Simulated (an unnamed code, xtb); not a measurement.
One start, two levels: GeCl3(CH3), start shape: square planar, trans C/Cl, Cl/Cl.

```xyz
8

Ge    -0.8055     0.1462     0.2222
Cl    -0.9243     1.8012    -1.2970
Cl    -2.9419     0.5338     0.8114
Cl    -0.6868    -1.5089     1.7413
C      1.0805    -0.1960    -0.2980
H      1.7435     0.4143     0.3151
H      1.3142    -1.2498    -0.1467
H      1.2203     0.0594    -1.3484
```
Charge 0, spin multiplicity 1.

With GFN2-xTB (xtb 6.7.1) the first stationary point (minimum) lies 39.5 kcal/mol below the start; the intended bonds are there, in a shape that is tetrahedral; point group C3v.

What does PBE0/def2-TZVP, restricted (unnamed code) give from the same start?

The same connectivity: the first stationary point (minimum) lies 56.6 kcal/mol below the start; the intended bonds are there, in a shape that is tetrahedral; point group C3v.
Distances (Å): Ge1–Cl2 2.137, Ge1–Cl3 2.137, Ge1–Cl4 2.137, Ge1–C5 1.927, C5–H6 1.090, C5–H7 1.090, C5–H8 1.090; angles (°): Cl2–Ge1–Cl3 107.5, Cl2–Ge1–Cl4 107.5, Cl2–Ge1–C5 111.4, Cl3–Ge1–Cl4 107.5, Cl3–Ge1–C5 111.3, Cl4–Ge1–C5 111.4, Ge1–C5–H6 109.0, Ge1–C5–H7 109.0, Ge1–C5–H8 109.0, H6–C5–H7 110.0, H6–C5–H8 110.0, H7–C5–H8 110.0.  Bonds are judged by distance (1.2 times the sum of covalent radii, 1.32 for bridging hydrogen, 1.5 where pieces are held stiffly; atoms across a flat four-ring of two O, N, S or halogen bridges, and doubly bridged s-block atoms, are not joined).
